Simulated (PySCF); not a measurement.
Mayer bond orders and bond lengths

Compound: C9H10O2.
Numbering: `[CH3:1][O:2][c:3]1[cH:4][cH:5][c:6]([C:7]([CH3:8])=[O:9])[cH:10][cH:11]1` (hydrogens: H12, H13, H14 on C1; H15 on C4; H16 on C5; H17, H18, H19 on C8; H20 on C10; H21 on C11)

Cartesian coordinates in Å at the GFN2-xTB level; atoms count from 1:
```xyz
21
C9H10O2 angstrom
C      3.8532   -0.2410    0.1153
O      2.7319   -1.0626   -0.1130
C      1.4935   -0.5236   -0.0039
C      0.4263   -1.3973   -0.2398
C     -0.8753   -0.9600   -0.1576
C     -1.1567    0.3706    0.1639
C     -2.5247    0.9249    0.2711
C     -3.6753   -0.0194    0.0152
O     -2.7161    2.0891    0.5520
C     -0.0860    1.2331    0.3978
C      1.2225    0.8045    0.3188
H      4.7219   -0.8821   -0.0266
H      3.8952    0.5880   -0.5981
H      3.8584    0.1553    1.1355
H      0.6561   -2.4219   -0.4878
H     -1.6720   -1.6622   -0.3460
H     -3.6118   -0.4233   -0.9925
H     -4.6116    0.5213    0.1274
H     -3.6488   -0.8435    0.7243
H     -0.3089    2.2602    0.6463
H      2.0192    1.5068    0.5077
```

Bond orders from the PBE0/pcSseg-1 density (PySCF). Isolated species at its GFN2-xTB geometry (one conformer only).

Problem. Where do the orders between heavy atoms depart from those drawn in the SMILES?

Solution. The largest departure is 0.170, at C5–C6 (drawn aromatic, 1.330), counting aromatic bonds as 1.5. The bonds drawn aromatic range from 1.33 to 1.51.

Problem. Set the Mayer orders of the bonds beside their lengths.

Solution. 
| bond | drawn as | length (Å) | Mayer order |
| --- | --- | --- | --- |
| C1–O2 | single | 1.409 | 0.903 |
| O2–C3 | single | 1.355 | 1.027 |
| C3–C4 | aromatic | 1.399 | 1.367 |
| C4–C5 | aromatic | 1.376 | 1.506 |
| C5–C6 | aromatic | 1.397 | 1.330 |
| C6–C7 | single | 1.480 | 0.960 |
| C7–C8 | single | 1.510 | 1.056 |
| C7–O9 | double | 1.213 | 1.987 |
| C6–C10 | aromatic | 1.395 | 1.419 |
| C10–C11 | aromatic | 1.379 | 1.454 |
| C11–C3 | aromatic | 1.393 | 1.335 |
| C1–H12 | single | 1.089 | 0.969 |
| C1–H13 | single | 1.094 | 0.954 |
| C1–H14 | single | 1.094 | 0.954 |
| C4–H15 | single | 1.079 | 0.953 |
| C5–H16 | single | 1.079 | 0.967 |
| C8–H17 | single | 1.088 | 0.939 |
| C8–H18 | single | 1.087 | 0.950 |
| C8–H19 | single | 1.088 | 0.939 |
| C10–H20 | single | 1.080 | 0.948 |
| C11–H21 | single | 1.079 | 0.944 |

By pair of heavy elements: C–O: lowest C1–O2 (0.903, 1.409 Å), highest C7–O9 (1.987, 1.213 Å). C–C: lowest C6–C7 (0.960, 1.480 Å), highest C4–C5 (1.506, 1.376 Å); in 2 of the 28 pairs the longer bond (by over 0.003 Å) has the higher order (by 0.02 or more).

Problem. Sum the orders of all bonds at each heavy atom with more than one neighbour and set the sums beside the valence in the SMILES.

Solution. C1 3.780 (drawn 4), O2 1.930 (drawn 2), C3 3.729 (drawn 4), C4 3.826 (drawn 4), C5 3.803 (drawn 4), C6 3.709 (drawn 4), C7 4.003 (drawn 4), C8 3.884 (drawn 4), C10 3.821 (drawn 4), C11 3.733 (drawn 4). Orders between atoms that aren't bonded are not in these sums.

For a closed shell the Mayer order of atoms A and B is Σ (PS)μν (PS)νμ over the basis functions μ on A and ν on B, with P the density and S the overlap matrix.

The run behind these numbers computed NMR shieldings as well. Hardware: one thread, x86-64 server (shared host). Cost: 49 s.
